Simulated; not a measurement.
Br2Si (SMILES Br[Si]Br), singlet, at a GFN2-xTB geometry; SVWN5/6-31G*.

This input is right and runs as meant.

The program was given this input:
Input:
```yaml
crystal:
  periodic: [false, false, false]
  atoms:
    - {symbol: Si, position_ang: [-0.02306863, -0.00441753, 1.20707901]}
    - {symbol: Br, position_ang: [0.95296278, -1.45162520, -0.22860751]}
    - {symbol: Br, position_ang: [-0.94373533, 1.45339221, -0.25422409]}
basis:
  gaussian:
    orbitals: 6-31G*
hamiltonian:
  xc: {name: SVWN5}
```

It converges to -5429.02748 Eh.

Edit:
```diff
   xc: {name: SVWN5}
+accuracy: tight
```

What does the program do after this edit?

accuracy has a value that isn't offered. The program stops before any SCF cycle: `Error: YAML parse error: error: line 12 column 1: unknown variant 'tight', expected one of low, medium, high`.

Edit:
```diff
   xc: {name: SVWN5}
+total_charge: 0.5
```

What does the program do after this edit?

The charge isn't a whole number. The program stops before any SCF cycle: `Error: invalid value for 'total_charge': a molecule in open space takes a whole number`.

Edit:
```diff
   atoms:
-    - {symbol: Si, position_ang: [-0.02306863, -0.00441753, 1.20707901]}
+    - {symbol: Si, position: [-0.02306863, -0.00441753, 1.20707901]}
```

Predict the outcome of the edited job.

position was typed without its unit. The program stops before any SCF cycle: `Error: invalid value for 'crystal.atoms': an atom of a molecule in open space has symbol and position_ang alone`.

Edit:
Input:
```diff
-    - {symbol: Br, position_ang: [-0.94373533, 1.45339221, -0.25422409]}
+    - {symbol: Br, position_ang: [-0.29926864, 0.43292539, 0.76868808]}
 basis:
```

What does the program do after this edit?

Two atoms were placed far too close. The run ends without an error, but with the wrong result: -5414.17016 Eh against -5429.02748 Eh for the correct input (14.86 Eh).
